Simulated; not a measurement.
A set of 12 reactions (group exchange), with CCSD(T)/CBS values in kJ/mol:

| reaction | ΔE |
| --- | --- |
| `O[SiH2][SiH3]` + `C[SiH](O)F` → `O[SiH2]C[SiH](O)F` + SiH₄ | -35.3 |
| `CO[SiH2]CC[Si](F)(F)F` + `F[CH2][InH2]` → `CO[SiH2][CH](F)[InH2]` + `CC[Si](F)(F)F` | -40.1 |
| `C=CC[SiH](F)Cl` + `CC(C)C` → `C=CCC(C)C` + `C[SiH](F)Cl` | -4.3 |
| `CCCC#CCCCC` + `CCCC` → `CCCCCCCC` + `C#CCCC` | 22.6 |
| `[Cl][Ge][Cl]` + `CC` → `C[CH2][Ge][Cl]` + HCl | 140.8 |
| `N[CH2][Zn][F]` + `C[SeH]` → `[F][Zn][CH2][SeH]` + CH₃NH₂ | -16.8 |
| `[SiH3][N]([SiH3])[GeH3]` + `[OH][GeH2][SiH3]` → `[OH][GeH]([SiH3])[SiH3]` + `[SiH3][NH][GeH3]` | 41.7 |
| `C[O][GeH]([F])[Cl]` + `N=C=C(N)O` → `C[O][Ge]([OH])([F])[Cl]` + `N=C=CN` | -128.8 |
| `C=[CH][AlH][OH]` + `[AlH3]` → `[OH][AlH][AlH2]` + `C=C` | 3.8 |
| `[SiH3][Si]1(Cl)C=C1` + `COBF` → `FBOC[SiH3]` + `Cl[SiH]1C=C1` | 25.9 |
| `C=C(N)[SiH2][SiH3]` + CH₄ → `C=C(N)[SiH3]` + `C[SiH3]` | 9.8 |
| `C/C(O)=C/CCl` + `[GaH3]` → `C/C(O)=[CH]/[GaH2]` + `CCl` | -57.8 |

Isolated molecules relaxed with PBE0-D4/def2-TZVP; ΔE leaves out vibrations. CCSD(T)/CBS adds triple-zeta CCSD(T) − MP2 to the extrapolated MP2 energy (def2 sets, frozen cores). This one scheme is used for every species. Double bonds are as drawn, so ΔE can hold a change between cis and trans. DFT in def2-TZVPP. B3LYP here is the variant with VWN-RPA as its local correlation; programs differ in this. def2 core potentials past Kr. For Ga, Ge, In, Se outer-core shells are correlated without core-valence functions, which leaves a few kJ/mol of doubt a bond. Scalar relativity is left out up to krypton. One conformer a species, not always the lowest. Close contacts that the SMILES don't draw, and that count in the energies: In···O 2.47 Å in `CO[SiH2][CH](F)[InH2]`.

(1) Give the mean, mean absolute and largest difference (level minus CCSD(T)/CBS, kJ/mol) for: PBE-D4, r2SCAN-D4, PBE0-D4, B3LYP-D4, ωB97X-V, ωB97M-V, B2PLYP, PBE, B3LYP, HF/def2-TZVPP, MP2/def2-QZVPP, SCS-MP2/def2-QZVPP, HF/CBS(def2), CCSD/CBS(def2). (Best estimate.)

The largest T1 diagnostic in the set is 0.015, for `N[CH2][Zn][F]` (customary mark 0.02).

CCSD(T)/CBS is a level of theory with its own doubt, and the functionals carry their triple-zeta basis error, so these figures describe this set and don't rank the functionals.

## Answers

(1) The calculation gave: 
| level | mean | mean absolute | largest |
| --- | --- | --- | --- |
| PBE-D4 | 6.1 | 10.7 | 20.2 |
| r2SCAN-D4 | 4.4 | 5.4 | 13.3 |
| PBE0-D4 | 4.9 | 8.2 | 13.1 |
| B3LYP-D4 | 5.2 | 5.9 | 14.0 |
| ωB97X-V | 3.1 | 3.6 | 10.6 |
| ωB97M-V | 2.5 | 5.1 | 11.6 |
| B2PLYP | 3.2 | 4.5 | 13.7 |
| PBE | 6.2 | 11.8 | 21.2 |
| B3LYP | 5.4 | 8.0 | 21.1 |
| HF/def2-TZVPP | 3.2 | 8.2 | 19.9 |
| MP2/def2-QZVPP | 0.1 | 4.0 | 10.4 |
| SCS-MP2/def2-QZVPP | 0.8 | 4.3 | 8.0 |
| HF/CBS(def2) | 3.4 | 8.8 | 20.9 |
| CCSD/CBS(def2) | 0.0 | 1.1 | -2.6 |

Wall-clock times of runs on species here (2 to 26 atoms): PBE-D4/def2-TZVPP single point (48 runs), 0.25 to 15 s each on 2 to 6 threads, plus one NVIDIA H100 GPU for 8 of the runs; B97M-V/def2-TZVPP single point (39 runs), 0.7 to 24 s each on 2 to 6 threads, plus one NVIDIA H100 GPU for 3 of the runs; CCSD(T)/def2-QZVPP single point (9 runs), 0.95 s to 4.8 min each on 2 to 4 threads, plus one NVIDIA H100 GPU for one of the runs; PBE0-D4/def2-TZVP vibrational analysis (37 runs), 1.5 s to 6.6 min each on 2 to 4 threads, plus one NVIDIA H100 GPU for one of the runs. They ran on various AMD EPYC, Arm Neoverse and Intel Xeon processors (where recorded). Some hosts and some GPUs were shared, and the program was a development build.
